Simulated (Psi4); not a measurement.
The Psi4 input:
```
memory 2 GB

molecule {
1 1
O     1.14874976    0.11439315   -0.40506239
B     0.00000000    0.00000000   -0.00000000
O    -1.14874976   -0.11439315    0.40506239
H     2.04754253    0.12724680   -0.72918209
H    -2.04754253   -0.12724680    0.72918209
}

set {
  basis def2-tzvp
  freeze_core true
}

energy('mp2')
print_variables()
```

Problem. What does this run give for the number of basis functions, nuclear repulsion energy, total energy, MP2 correlation energy?

Solution. 
| Item | Value |
|---|---|
| number of basis functions | 105 |
| nuclear repulsion energy | 62.3469 Eh |
| total energy | -175.9919 Eh |
| MP2 correlation energy | -0.5339 Eh |
